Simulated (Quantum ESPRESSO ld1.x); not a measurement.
Lr IV, configuration [Rn] 5f14.

All-electron calculation, Dirac Kohn-Sham, LDA (Slater exchange, Perdew-Zunger correlation), spin-unpolarised, spherical densities, point nucleus. Program: ld1.x of Quantum ESPRESSO 7.5.

Energy parts (eV):
| part | energy |
|---|---|
| total | -1027653 |
| kinetic | 1366121 |
| electron-nucleus | -2751919 |
| Hartree | 373825 |
| exchange-correlation | -15680 |

Orbitals (lengths in bohr, moments of r in powers of bohr):
orbital	occ.	eigenvalue (eV)	<r^2>	small-component weight
1s1/2	2	-153763	0.0001858	1.68e-01
2s1/2	2	-30058.8	0.002686	4.05e-02
2p1/2	2	-29068.8	0.001799	4.06e-02
2p3/2	4	-22229.7	0.002954	3.25e-02
3s1/2	2	-7865.80	0.01754	1.41e-02
3p1/2	2	-7419.94	0.01557	1.41e-02
3p3/2	4	-5797.85	0.02158	1.16e-02
3d3/2	4	-5132.27	0.01595	1.15e-02
3d5/2	6	-4828.93	0.01751	1.10e-02
4s1/2	2	-2147.46	0.07964	5.34e-03
4p1/2	2	-1941.14	0.07837	5.23e-03
4p3/2	4	-1494.71	0.1037	4.29e-03
4d3/2	4	-1179.94	0.1001	4.08e-03
4d5/2	6	-1102.39	0.1077	3.87e-03
4f5/2	6	-687.195	0.09578	3.52e-03
4f7/2	8	-665.269	0.09920	3.44e-03
5s1/2	2	-522.714	0.3200	1.91e-03
5p1/2	2	-436.282	0.3393	1.80e-03
5p3/2	4	-316.934	0.4502	1.43e-03
5d3/2	4	-193.394	0.5360	1.20e-03
5d5/2	6	-175.999	0.5809	1.12e-03
6s1/2	2	-96.7481	1.534	4.67e-04
6p1/2	2	-70.4515	1.884	3.78e-04
6p3/2	4	-51.5729	2.735	2.57e-04
5f5/2	6	-38.9318	1.137	6.41e-04
5f7/2	8	-36.2562	1.219	6.07e-04
7s1/2	0	-25.6608	8.605	8.61e-05
6d3/2	0	-24.7126	5.395	1.22e-04
6d5/2	0	-23.4412	5.919	1.10e-04

The highest occupied level is 5f7/2 at -36.256 eV. Summed over all electrons, <r^2> = 46.58 bohr^2, which gives a Langevin (diamagnetic) susceptibility term of -36.9 x 10^-6 cm^3/mol.

The run behind this took 1.2 s on one thread (processor not recorded).
